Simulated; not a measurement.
# Nudged elastic band run: BFH₄O₂

Input:

```yaml
crystal:
  periodic: [false, false, false]
  atoms:
    - { symbol: B, position_ang: [-0.026375, -0.316266, 0.011235] }
    - { symbol: O, position_ang: [-0.096751, -0.182285, 1.383372] }
    - { symbol: H, position_ang: [-0.947438, -0.415685, 1.781733] }
    - { symbol: H, position_ang: [1.034062, -0.091051, -0.500876] }
    - { symbol: O, position_ang: [-1.056268, -0.702957, -0.773948] }
    - { symbol: H, position_ang: [-1.903314, -0.851288, -0.333639] }
    - { symbol: F, position_ang: [-0.197633, 2.427612, 1.059314] }
    - { symbol: H, position_ang: [0.019315, 1.587618, 1.414408] }
basis:
  gaussian: { orbitals: def2-SVP }
hamiltonian:
  xc: b3lyp
  dispersion: d4
neb:
  order_check: false
  images: 5
  f_tol: 0.05
  max_iterations: 60
  final_atoms:
    - { symbol: B, position_ang: [-0.18894747, 0.4173519, -0.33290057] }
    - { symbol: O, position_ang: [-0.01538407, -0.03151377, 2.03262174] }
    - { symbol: H, position_ang: [-0.97044341, -0.18703786, 2.07277055] }
    - { symbol: H, position_ang: [0.85802948, -0.09133322, -0.64327758] }
    - { symbol: O, position_ang: [-1.39401116, -0.18950773, -0.47856214] }
    - { symbol: H, position_ang: [-1.31075708, -1.10617733, -0.76594585] }
    - { symbol: F, position_ang: [-0.21806973, 1.72277415, -0.03254803] }
    - { symbol: H, position_ang: [0.06518144, 0.92114187, 2.18944089] }
  initial_path:
    images:
      - { positions_ang: [[-0.026375, -0.316266, 0.011235], [-0.096751, -0.182285, 1.383372], [-0.947438, -0.415685, 1.781733], [1.034062, -0.091051, -0.500876], [-1.056268, -0.702957, -0.773948], [-1.903314, -0.851288, -0.333639], [-0.197633, 2.427612, 1.059314], [0.019315, 1.587618, 1.414408]] }
      - { positions_ang: [[-0.01421068, -0.21354723, 0.01120917], [-0.06824278, -0.10400101, 1.51224192], [-0.93767162, -0.35643798, 1.8899298], [1.03853917, -0.06231977, -0.5245051], [-1.10485498, -0.48882987, -0.75170328], [-1.83384489, -0.87122983, -0.38083053], [-0.2094669, 2.12754686, 0.86166725], [-0.04464932, 1.42451683, 1.42358977]] }
      - { positions_ang: [[-0.00204635, -0.11082845, 0.01118334], [-0.03973455, -0.02571702, 1.64111185], [-0.92790524, -0.29719097, 1.9981266], [1.04301633, -0.03358854, -0.54813421], [-1.15344196, -0.27470275, -0.72945856], [-1.76437579, -0.89117165, -0.42802206], [-0.22130081, 1.82748173, 0.6640205], [-0.10861364, 1.26141565, 1.43277155]] }
      - { positions_ang: [[0.01011797, -0.00810968, 0.01115751], [-0.01122633, 0.05256697, 1.76998177], [-0.91813885, -0.23794395, 2.1063234], [1.0474935, -0.00485731, -0.57176331], [-1.20202894, -0.06057562, -0.70721384], [-1.69490668, -0.91111348, -0.4752136], [-0.23313471, 1.52741659, 0.46637375], [-0.17257795, 1.09831448, 1.44195332]] }
      - { positions_ang: [[-0.05623718, 0.13371084, -0.10352852], [-0.01261224, 0.02454006, 1.85752843], [-0.93557371, -0.22097526, 2.09513912], [0.98433883, -0.03368261, -0.5956014], [-1.26602301, -0.10355299, -0.63099661], [-1.56685681, -0.97613476, -0.57212435], [-0.22811305, 1.59253577, 0.30006649], [-0.09332482, 1.03925694, 1.69111584]] }
      - { positions_ang: [[-0.12259232, 0.27553137, -0.21821454], [-0.01399816, -0.00348685, 1.94507508], [-0.95300856, -0.20400656, 2.08395483], [0.92118415, -0.06250792, -0.61943949], [-1.33001709, -0.14653036, -0.55477937], [-1.43880694, -1.04115605, -0.6690351], [-0.22309139, 1.65765496, 0.13375923], [-0.01407169, 0.98019941, 1.94027837]] }
      - { positions_ang: [[-0.18894747, 0.4173519, -0.33290057], [-0.01538407, -0.03151377, 2.03262174], [-0.97044341, -0.18703786, 2.07277055], [0.85802948, -0.09133322, -0.64327758], [-1.39401116, -0.18950773, -0.47856214], [-1.31075708, -1.10617733, -0.76594585], [-0.21806973, 1.72277415, -0.03254803], [0.06518144, 0.92114187, 2.18944089]] }
```

Launched with:

```bash
$ dft run input.yaml --threads 2 --pin off --max-ram 3072MiB --backend cpu --events-out ev --progress --plain --runs-dir out
```

Output, in part (warnings, iteration lines, the closing report on the highest movable image, with atoms numbered from 0):

```
NEB end point (image 0): max|allowed force component| = 1.510e-2 eV/Å (the criterion of neb.relax_end_points is 1.000e-2)
NEB end point (image 6): max|allowed force component| = 2.482e-2 eV/Å (the criterion of neb.relax_end_points is 1.000e-2)
NEB iter   1: max|band force component| = 4.633e0 eV/Å  barrier→ = 2.4500 eV  barrier← = 2.7532 eV  Δτ_max = 0.1935 Å  (168 SCF iters)
NEB iter   2: max|band force component| = 1.633e0 eV/Å  barrier→ = 1.1063 eV  barrier← = 1.4095 eV  Δτ_max = 0.1946 Å  (149 SCF iters)
NEB iter   3: max|band force component| = 9.276e-1 eV/Å  barrier→ = 0.9728 eV  barrier← = 1.2761 eV  Δτ_max = 0.0887 Å  (138 SCF iters)
NEB iter   4: max|band force component| = 6.514e-1 eV/Å  barrier→ = 0.9345 eV  barrier← = 1.2377 eV  Δτ_max = 0.0750 Å  (145 SCF iters)
NEB iter   5: max|band force component| = 5.574e-1 eV/Å  barrier→ = 0.8942 eV  barrier← = 1.1975 eV  CI = image 3  Δτ_max = 0.1539 Å  (148 SCF iters)
NEB iter   6: max|band force component| = 6.274e-1 eV/Å  barrier→ = 0.9203 eV  barrier← = 1.2235 eV  CI = image 3  Δτ_max = 0.0785 Å  (143 SCF iters)
NEB iter   7: max|band force component| = 4.684e-1 eV/Å  barrier→ = 0.8781 eV  barrier← = 1.1814 eV  CI = image 3  Δτ_max = 0.0783 Å  (147 SCF iters)
NEB iter   8: max|band force component| = 4.485e-1 eV/Å  barrier→ = 0.8464 eV  barrier← = 1.1497 eV  CI = image 3  Δτ_max = 0.0791 Å  (145 SCF iters)
NEB iter   9: max|band force component| = 3.545e-1 eV/Å  barrier→ = 0.8215 eV  barrier← = 1.1247 eV  CI = image 3  Δτ_max = 0.1554 Å  (145 SCF iters)
NEB iter  10: max|band force component| = 6.167e-1 eV/Å  barrier→ = 0.7928 eV  barrier← = 1.0960 eV  CI = image 3  Δτ_max = 0.0783 Å  (143 SCF iters)
NEB iter  11: max|band force component| = 3.896e-1 eV/Å  barrier→ = 0.7839 eV  barrier← = 1.0871 eV  CI = image 3  Δτ_max = 0.1558 Å  (146 SCF iters)
NEB iter  12: max|band force component| = 8.366e-1 eV/Å  barrier→ = 0.7785 eV  barrier← = 1.0817 eV  CI = image 3  Δτ_max = 0.0742 Å  (142 SCF iters)
NEB iter  13: max|band force component| = 4.374e-1 eV/Å  barrier→ = 0.7774 eV  barrier← = 1.0806 eV  CI = image 3  Δτ_max = 0.1567 Å  (139 SCF iters)
NEB iter  14: max|band force component| = 3.212e-1 eV/Å  barrier→ = 0.7770 eV  barrier← = 1.0802 eV  CI = image 3  Δτ_max = 0.1560 Å  (127 SCF iters)
NEB iter  15: max|band force component| = 2.305e-1 eV/Å  barrier→ = 0.7769 eV  barrier← = 1.0801 eV  CI = image 3  Δτ_max = 0.1552 Å  (119 SCF iters)
NEB iter  16: max|band force component| = 2.568e-1 eV/Å  barrier→ = 0.7768 eV  barrier← = 1.0801 eV  CI = image 3  Δτ_max = 0.0787 Å  (117 SCF iters)
NEB iter  17: max|band force component| = 7.762e-1 eV/Å  barrier→ = 0.7768 eV  barrier← = 1.0801 eV  CI = image 3  Δτ_max = 0.0393 Å  (115 SCF iters)
NEB iter  18: max|band force component| = 2.259e-1 eV/Å  barrier→ = 0.7768 eV  barrier← = 1.0801 eV  CI = image 3  Δτ_max = 0.0782 Å  (114 SCF iters)
NEB iter  19: max|band force component| = 2.852e-1 eV/Å  barrier→ = 0.7768 eV  barrier← = 1.0801 eV  CI = image 3  Δτ_max = 0.0379 Å  (113 SCF iters)
NEB iter  20: max|band force component| = 2.783e-1 eV/Å  barrier→ = 0.7768 eV  barrier← = 1.0801 eV  CI = image 3  Δτ_max = 0.0192 Å  (113 SCF iters)
NEB iter  21: max|band force component| = 8.994e-2 eV/Å  barrier→ = 0.7768 eV  barrier← = 1.0801 eV  CI = image 3  Δτ_max = 0.0383 Å  (111 SCF iters)
NEB iter  22: max|band force component| = 5.700e-2 eV/Å  barrier→ = 0.7768 eV  barrier← = 1.0801 eV  CI = image 3  Δτ_max = 0.0384 Å  (112 SCF iters)
NEB iter  23: max|band force component| = 1.762e-1 eV/Å  barrier→ = 0.7768 eV  barrier← = 1.0801 eV  CI = image 3  Δτ_max = 0.0192 Å  (106 SCF iters)
NEB iter  24: max|band force component| = 2.722e-2 eV/Å  barrier→ = 0.7768 eV  barrier← = 1.0801 eV  CI = image 3  Δτ_max = 0.0000 Å  (233 SCF iters)
Total energy: -7548.80981441 eV, -277.4136439123 hartree
Atom 0 at     0.007563     0.059405     0.068938 Å, force     0.000111     0.000038     0.000019 eV/Å
Atom 1 at    -0.013751    -0.039878     1.600036 Å, force    -0.000002    -0.000114     0.000087 eV/Å
Atom 2 at    -0.758004    -0.564391     1.929579 Å, force     0.000016    -0.000034    -0.000025 eV/Å
Atom 3 at     1.112741     0.000088    -0.392114 Å, force     0.000008     0.000011    -0.000002 eV/Å
Atom 4 at    -1.017948    -0.523390    -0.621767 Å, force    -0.000101    -0.000022    -0.000060 eV/Å
Atom 5 at    -1.905626    -0.331788    -0.296187 Å, force    -0.000020    -0.000009     0.000004 eV/Å
Atom 6 at    -0.332675     1.711491     0.380509 Å, force     0.000013    -0.000098     0.000048 eV/Å
Atom 7 at    -0.266701     1.144161     1.372604 Å, force    -0.000025     0.000228    -0.000071 eV/Å
Dipole moment:    -0.523363    -0.153862     0.532530 e Å
```

The run converged. The profile has 2 maxima (images 3, 5) with wells between them (image 4): this band takes more than one step, which may be the mechanism or a detour left from its start path. A vibrational analysis at the climbing image gives one clearly imaginary mode, 961i cm⁻¹: a first-order saddle point. The orbitals stay closed-shell, which can raise the energy where a bond breaks towards radicals; this wasn't checked here.

Final band (atoms are numbered from 1 in the order of the input):

```
image  path coordinate (Å)  energy (eV)  B1–O2 (Å)  F7–H8 (Å)  B1–F7 (Å)
    0                 0.00         0.00       1.38       0.94       2.94
    1                 0.53         0.02       1.38       0.94       2.71
    2                 1.06         0.23       1.41       0.95       2.26
    3                 1.59         0.78       1.53       1.14       1.72
    4                 2.96        -0.27       2.31       2.65       1.35
    5                 4.33        -0.21       2.35       2.78       1.33
    6                 5.70        -0.30       2.41       2.38       1.34
```

The run took 2.5 min on 2 threads of Arm Neoverse V1 (shared host), peak memory 0.14 GiB.
